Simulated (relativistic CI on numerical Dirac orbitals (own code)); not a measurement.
**Radial parameters of Am⁴⁰⁺**

Calculated at this level of theory: Dirac-Coulomb-Breit CI, orbitals from a KLI potential per configuration, model QED (radiative potential, 1s self-energy scaled to tabulated hydrogen-like ionisation energies), unscaled Slater integrals (own radial code, finite nucleus).

Slater integrals F^k, G^k are unscaled and averaged over j, outside the closed core [Ar] 3d10; ζ comes from projecting the Hamiltonian with its Breit term on Σ l·s of the shell.

- 4s2.4p6.4d10.4f9: F^2(4f,4f) = 346930, F^4(4f,4f) = 226550, F^6(4f,4f) = 165810, ζ(4f) = 35534 cm⁻¹; <r>(4f) = 0.3036, <r^2>(4f) = 0.1053 (bohr units).
- 4s2.4p6.4d9.4f10: ζ(4d) = 181020, F^2(4f,4f) = 346440, F^4(4f,4f) = 226210, F^6(4f,4f) = 165550, F^2(4d,4f) = 312080, F^4(4d,4f) = 202730, G^1(4d,4f) = 324170, G^3(4d,4f) = 221900, G^5(4d,4f) = 162510, ζ(4f) = 35297 cm⁻¹; <r>(4d) = 0.3217, <r^2>(4d) = 0.1186, <r>(4f) = 0.3039, <r^2>(4f) = 0.1056 (bohr units).
- 4s2.4p6.4d10.4f7.5s2: F^2(4f,4f) = 352040, F^4(4f,4f) = 230100, F^6(4f,4f) = 168480, ζ(4f) = 36688 cm⁻¹; <r>(4f) = 0.2998, <r^2>(4f) = 0.1027 (bohr units).

Averages of the first 7 configurations, taken without configuration mixing, which lowers the lowest level and can move excited configurations by several eV; other configurations of the list can lie among them:

```
       Configuration  Parity  States  Average energy above the lowest level (eV)
    4s2.4p6.4d10.4f9     odd    2002                                        46.4
    4s2.4p6.4d9.4f10    even   10010                                       430.9
4s2.4p6.4d10.4f7.5s2     odd    3432                                       668.0
   4s2.4p5.4d10.4f10     odd    6006                                       845.1
    4s.4p6.4d10.4f10    even    2002                                      1221.9
       4p6.4d10.4f11     odd     364                                      2401.1
    4p6.4d10.4f10.5s    even    2002                                      2706.3
```

The calculation behind this needed 1.5 s on one thread (processor not recorded).
